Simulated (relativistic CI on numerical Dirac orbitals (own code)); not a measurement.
# One change at a time: Md LXVIII

Base calculation: Dirac-Coulomb-Breit CI, separate exchange-only KLI orbitals for each configuration, model QED (radiative potential, 1s self-energy scaled to tabulated hydrogen-like ionisation energies), unscaled Slater integrals.

CI space (outside the closed core [Ar] 3d10): 4s2 4p4, 4s2 4p3 4d, 4s 4p5, 4p6, 4s2 4p3 4f, 4s 4p4 4d, 4s 4p4 4f, 4s2 4p2 4d 4f, 4s 4p3 4d2, 4p5 4d, 4p5 4f, 4p4 4d2, 4p3 4d3, 4p3 4d2 4f. Double excitations out of closed p, d and f shells are left out; levels of such configurations are missing from the list, as are those of other unlisted configurations, and high levels can miss mixing partners.

The lowest level and the first level of each name with at least 55 % of one term (blank where a level has no safe partner in the second run):

```csv
Level,Base (eV),Shift (eV)
4s2 4p4 3P_2,0.000,0.000
4s2 4p4 1S_0,15.550,-0.232
4s2 4p3 4d 3P°_0,257.009,+0.807
4s2 4p4 3P_1,512.670,+4.903
4s2 4p4 1D_2,519.086,+5.061
4s2 4p3 4f 3D_1,658.129,+3.529
4s 4p5 3P°_2,694.417,+1.463
4s2 4p3 4d 3G°_5,869.197,+8.316
4s 4p4 4d 3D_1,969.960,+2.023
4s 4p4 4d 3P_0,979.675,+2.195
```

At this charge energies of transitions that change n are usually good to better than 1 %, and those within a shell (Δn = 0) to a few per cent.

**Question.** One thing was changed in a second run, which moved the levels as shown. Which?
A. QED terms removed
B. valence Slater integrals scaled by 0.9
C. configuration mixing switched off
D. Breit term removed

**Answer.** D. Breit term removed. The Breit term mainly narrows fine-structure intervals, so removing it widens them.

LS names give the leading component of a level, which can be under half, so a name can repeat, a term be missing and a line seem to break the LS rules.

Of two timed runs behind this, the shorter took 3.6 s of wall time and the longer 4.4 s, on one thread of Arm Neoverse N1. The hosts were shared with other jobs, which can slow a run.
